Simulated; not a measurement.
Values are calculated unless marked as measured or tabulated.
All-electron atom: neutral boron in [He] 2s2 2p1 (the NIST ground configuration). Code: a radial shooting solver on a logarithmic mesh with Libxc functionals. Model: scalar-relativistic Kohn-Sham, BLYP, spin-polarised, spherical densities, finite nucleus; open shells are filled with parallel spins first; Fermi nuclear charge, rms radius 2.406 fm.

Local quantities along the radius. ELF = 1/(1 + alpha^2) is the electron localisation function; alpha = (tau - tau_W)/tau_unif compares the Pauli kinetic energy density with that of the uniform gas (summed over spins); s = |grad rho|/(2 (3 pi^2)^(1/3) rho^(4/3)) is the reduced gradient; 4 pi r^2 rho is in e/bohr; -r V(r) is the screened charge that the Kohn-Sham potential of spin up presents (atomic units). tau is taken from the large components.

r (bohr)    ELF      alpha       s  4 pi r^2 rho  -r V(r)
0.01003   1.000  0.0004808  0.4079       0.08351    4.966
0.01122   1.000  0.0004884  0.4089        0.1032    4.958
0.01245   1.000  0.0004965  0.4101        0.1255    4.948
0.01393   1.000  0.0005066  0.4115        0.1547    4.937
0.01545   1.000  0.0005173  0.4132        0.1875    4.926
0.01728   1.000  0.0005306  0.4152        0.2303    4.912
0.01918   1.000  0.0005448  0.4174        0.2781    4.898
0.02145   1.000  0.0005625  0.4202        0.3401    4.880
0.02399   1.000  0.0005832  0.4233        0.4147    4.861
0.02662   1.000  0.0006056  0.4266        0.4972    4.841
0.02978   1.000  0.0006339  0.4307        0.6025    4.817
0.03304   1.000  0.0006647  0.4350        0.7178    4.792
0.03696   1.000  0.0007041  0.4402        0.8634    4.762
0.04101   1.000  0.0007477  0.4456         1.021    4.731
0.04587   1.000  0.0008041  0.4523         1.216    4.694
0.0513    1.000  0.0008729  0.4599         1.441    4.652
0.05692   1.000  0.0009511  0.4679         1.677    4.609
0.06367   1.000   0.001055  0.4776         1.961    4.559
0.07065   1.000   0.001177  0.4879         2.252    4.506
0.07902   1.000   0.001342  0.5005         2.593    4.445
0.08768   1.000   0.001540  0.5138         2.929    4.382
0.09807   1.000   0.001819  0.5302         3.306    4.308
0.1097    1.000   0.002194  0.5492         3.688    4.228
0.1217    1.000   0.002668  0.5695         4.034    4.148
0.1361    1.000   0.003377  0.5947         4.382    4.055
0.1511    1.000   0.004314  0.6219         4.663    3.963
0.169     1.000   0.005790  0.6561         4.902    3.858
0.1875    1.000   0.007849  0.6933         5.044    3.755
0.2097    1.000    0.01129  0.7406         5.095    3.640
0.2346    1.000    0.01693  0.7971         5.023    3.520
0.2603    0.999    0.02564  0.8595         4.842    3.405
0.2911    0.998    0.04194  0.9400         4.525    3.277
0.323     0.995    0.06923   1.029         4.130    3.156
0.3613    0.985     0.1248   1.144         3.622    3.022
0.4009    0.952     0.2254   1.268         3.106    2.895
0.4484    0.835     0.4443   1.415         2.543    2.756
0.5016    0.554     0.8970   1.559         2.019    2.616
0.5565    0.258      1.694   1.646         1.604    2.486
0.6225    0.097      3.058   1.609         1.265    2.346
0.6907    0.050      4.370   1.379         1.064    2.211
0.7726    0.044      4.673  0.9631        0.9694    2.051
0.8572    0.071      3.608  0.5950        0.9807    1.919
0.9588    0.182      2.117  0.3722         1.072    1.822
1.072     0.443      1.122  0.3251         1.207    1.731
1.19      0.701     0.6523  0.3708         1.335    1.629
1.331     0.849     0.4215  0.4606         1.439    1.506
1.477     0.902     0.3289  0.5588         1.481    1.386
1.652     0.922     0.2901  0.6737         1.454    1.258
1.833     0.925     0.2841  0.7901         1.362    1.142
2.05      0.918     0.2996  0.9313         1.204    1.024
2.293     0.898     0.3367   1.097         1.007   0.9138
2.545     0.865     0.3946   1.281        0.8094   0.8207
2.846     0.805     0.4923   1.525        0.6049   0.7304
3.158     0.715     0.6315   1.811        0.4375   0.6561
3.532     0.574     0.8622   2.208        0.2908   0.5854
3.919     0.412      1.194   2.690        0.1880   0.5266
4.384     0.245      1.754   3.387        0.1102   0.4663
4.904     0.124      2.659   4.346       0.06028   0.4051
5.441     0.059      4.006   5.573       0.03228   0.3486
6.086     0.024      6.375   7.425       0.01536   0.2960
6.753     0.010      10.03   9.892      0.007199   0.2582
7.553     0.004      16.86   13.84      0.002946   0.2251
8.381     0.001      28.40   19.47      0.001187   0.1981
9.374     0.000      52.75   29.18     0.0004043   0.1721

On this mesh the ELF has minima near r = 0.77 bohr, which separate the shells, and maxima near 1.8 (0.93).

Timing: the calculation behind this took 0.27 s (wall time) on one thread of Intel Xeon Platinum 8259CL. The host was shared with other jobs.
